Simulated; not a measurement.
Reaction (silylene formation by 1,1-elimination): `C[SiH](O)C=O` → acetaldehyde + `O[SiH]`

Computed with an electronic-structure code on PBE0-D4/def2-TZVP structures; ΔE is electronic, products minus reactants. CCSD(T)/CBS adds triple-zeta CCSD(T) − MP2 to the extrapolated MP2 energy (def2 sets, frozen cores). This one scheme is used for every species. Functionals use def2-TZVPP. B3LYP here is the variant with VWN-RPA as its local correlation; programs differ in this. HSE06 is defined as in plane-wave codes. One conformer a species, not always the lowest.

(1) Is it downhill or uphill in electronic energy at CCSD(T)/CBS, and by how much? (Best estimate.)

(2) What do these levels give: LDA (SPW92), B3LYP-D4, r2SCANh-D4, HSE06-D4, CAM-B3LYP-D4, ωB97M-V, PBE-QIDH, revPBE, LC-ωPBE, MP2/def2-QZVPP, SCS-MP2/def2-QZVPP, HF/CBS(def2)? (Best estimate.)

Largest T1 diagnostic among the species: 0.016.

Answers

(1) Computed: Uphill: ΔE = +45.4 kcal/mol.

(2) The calculation gave: LDA (SPW92) 49.2, B3LYP-D4 43.3, r2SCANh-D4 49.1, HSE06-D4 46.7, CAM-B3LYP-D4 44.9, ωB97M-V 43.9, PBE-QIDH 48.0, revPBE 38.3, LC-ωPBE 48.0, MP2/def2-QZVPP 48.2, SCS-MP2/def2-QZVPP 45.6, HF/CBS(def2) 40.6 kcal/mol.

From PBE to PBE0 (25 % exact exchange), in def2-TZVPP and without D4, ΔE moves by +3.0 kcal/mol. The D4 term adds +3.5 kcal/mol with B3LYP and +1.9 kcal/mol with PBE0; it sums over pairs of atoms, weighted by their polarisabilities, and B3LYP, whose exchange is more repulsive, gets the larger term. Leaving LDA and LC-ωPBE aside and taking each functional with its dispersion term where it has one, the values, not all of them listed here, spread over 9.0 kcal/mol, from BLYP-D4 to r2SCAN0-D4. LDA lies +7.4 kcal/mol from PBE without D4.

Wall-clock times of runs on species here (4 to 11 atoms): BLYP-D4/def2-TZVPP single point (3 runs), 0.3 to 1.9 s each; CAM-B3LYP-D4/def2-TZVPP single point (3 runs), 0.4 to 2.9 s each; r2SCAN0-D4/def2-TZVPP single point (3 runs), 0.7 to 4 s each; wB97M-V/def2-TZVPP single point (3 runs), 1.2 to 9 s each; CCSD(T)/def2-QZVPP single point, 8.5 s; PBE0-D4/def2-TZVP vibrational analysis (3 runs), 6 s to 1.8 min each. They ran on 4 threads of Arm Neoverse V1 or Arm Neoverse V2. The hosts were shared with other jobs. The program was a development build.
